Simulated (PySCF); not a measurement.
Isomers of C3H13FSSi3, mass 184.003 u with the commonest isotopes. Method: PBE0/pcSseg-1 in PySCF (dipole) on a GFN2-xTB geometry, gas phase. One conformer each, none proved a minimum here; rigid rotors.

**Question.** Order these by rotational constant A, smallest first.
A. `[CH3:1][S:2][C@:3]([F:4])([SiH3:5])[SiH2:6][CH2:7][SiH3:8]` with C1–S2–C3–F4 61°, S2–C3–Si6–C7 -49°, C3–Si6–C7–Si8 -52°
B. `[F:1][CH2:2][CH2:3][C:4]([SiH3:5])([SiH3:6])[S:7][SiH3:8]` with F1–C2–C3–C4 -170°, C2–C3–C4–Si5 -54°, C3–C4–S7–Si8 44°
C. `[CH3:1][C@H:2]([SH:3])[CH2:4][SiH2:5][SiH2:6][SiH2:7][F:8]` with C1–C2–S3–H -65°, C1–C2–C4–Si5 175°, C2–C4–Si5–Si6 47°, C4–Si5–Si6–Si7 42°, Si5–Si6–Si7–F8 -32°
D. `[CH3:1][S:2][C@@:3]([F:4])([SiH3:5])[CH2:6][SiH2:7][SiH3:8]` with C1–S2–C3–F4 -41°, S2–C3–C6–Si7 171°, C3–C6–Si7–Si8 -56°
E. `[CH3:1][CH2:2][SiH2:3][Si@H:4]([F:5])[S:6][SiH2:7][CH3:8]` with C1–C2–Si3–Si4 -179°, C2–Si3–Si4–F5 177°, Si3–Si4–S6–Si7 79°, Si4–S6–Si7–C8 74°

**Answer.** B (892.8 MHz), C (1222 MHz), A (1380 MHz), D (1535 MHz), E (1599 MHz).

**Question.** Order these by rotational constant B, smallest first.
A. `[CH3:1][C@H:2]([SH:3])[CH2:4][SiH2:5][SiH2:6][SiH2:7][F:8]` with C1–C2–S3–H -65°, C1–C2–C4–Si5 175°, C2–C4–Si5–Si6 47°, C4–Si5–Si6–Si7 42°, Si5–Si6–Si7–F8 -32°
B. `[F:1][CH2:2][CH2:3][C:4]([SiH3:5])([SiH3:6])[S:7][SiH3:8]` with F1–C2–C3–C4 -170°, C2–C3–C4–Si5 -54°, C3–C4–S7–Si8 44°
C. `[CH3:1][S:2][C@@:3]([F:4])([SiH3:5])[CH2:6][SiH2:7][SiH3:8]` with C1–S2–C3–F4 -41°, S2–C3–C6–Si7 171°, C3–C6–Si7–Si8 -56°
D. `[CH3:1][CH2:2][SiH2:3][Si@H:4]([F:5])[S:6][SiH2:7][CH3:8]` with C1–C2–Si3–Si4 -179°, C2–Si3–Si4–F5 177°, Si3–Si4–S6–Si7 79°, Si4–S6–Si7–C8 74°
E. `[CH3:1][S:2][C@:3]([F:4])([SiH3:5])[SiH2:6][CH2:7][SiH3:8]` with C1–S2–C3–F4 61°, S2–C3–Si6–C7 -49°, C3–Si6–C7–Si8 -52°
F. `[CH3:1][S:2][SiH2:3][C@:4]([F:5])([SiH3:6])[CH2:7][SiH3:8]` with C1–S2–Si3–C4 -175°, S2–Si3–C4–F5 -179°, Si3–C4–C7–Si8 -165°

**Answer.** D (479.9 MHz), F (513.5 MHz), C (563.7 MHz), A (612.3 MHz), E (676.5 MHz), B (852.1 MHz).

**Question.** Order these by radius of gyration √(Σ m r²/M), smallest first.
A. `[CH3:1][S:2][SiH2:3][C@:4]([F:5])([SiH3:6])[CH2:7][SiH3:8]` with C1–S2–Si3–C4 -175°, S2–Si3–C4–F5 -179°, Si3–C4–C7–Si8 -165°
B. `[CH3:1][S:2][C@@:3]([F:4])([SiH3:5])[CH2:6][SiH2:7][SiH3:8]` with C1–S2–C3–F4 -41°, S2–C3–C6–Si7 171°, C3–C6–Si7–Si8 -56°
C. `[CH3:1][CH2:2][SiH2:3][Si@H:4]([F:5])[S:6][SiH2:7][CH3:8]` with C1–C2–Si3–Si4 -179°, C2–Si3–Si4–F5 177°, Si3–Si4–S6–Si7 79°, Si4–S6–Si7–C8 74°
D. `[CH3:1][S:2][C@:3]([F:4])([SiH3:5])[SiH2:6][CH2:7][SiH3:8]` with C1–S2–C3–F4 61°, S2–C3–Si6–C7 -49°, C3–Si6–C7–Si8 -52°

**Answer.** D (2.330 Å), B (2.438 Å), A (2.523 Å), C (2.616 Å).

| SMILES | point group | Ia (u·Å²) | Ib (u·Å²) | Ic (u·Å²) | κ | μa (D) | μb (D) | μc (D) |
| --- | --- | --- | --- | --- | --- | --- | --- | --- |
| CC[SiH2][Si@H](F)S[SiH2]C | C1 | 316.04 | 1053.13 | 1149.86 | -0.93 | 0.99 | 0.49 | 0.77 |
| CS[C@](F)([SiH3])[SiH2]C[SiH3] | C1 | 366.17 | 747.05 | 884.99 | -0.74 | 1.14 | 0.12 | 0.68 |
| CS[C@@](F)([SiH3])C[SiH2][SiH3] | C1 | 329.20 | 896.50 | 961.39 | -0.92 | 0.62 | 0.51 | 0.37 |
| CS[SiH2][C@](F)([SiH3])C[SiH3] | C1 | 318.36 | 984.24 | 1039.36 | -0.95 | 1.71 | 0.33 | 0.04 |
| FCCC([SiH3])([SiH3])S[SiH3] | C1 | 566.03 | 593.12 | 840.65 | 0.72 | 0.68 | 0.41 | 0.58 |
| C[C@H](S)C[SiH2][SiH2][SiH2]F | C1 | 413.41 | 825.44 | 989.11 | -0.72 | 0.24 | 0.16 | 0.83 |

Time and hardware: 6 timed runs behind this (PBE0/pcSseg-1 NMR shielding; inputs of 21 atoms) took 64 s to 3.6 min of wall time each (median 89 s), on one thread of various Arm Neoverse and Intel Xeon processors. The hosts were shared with other jobs.
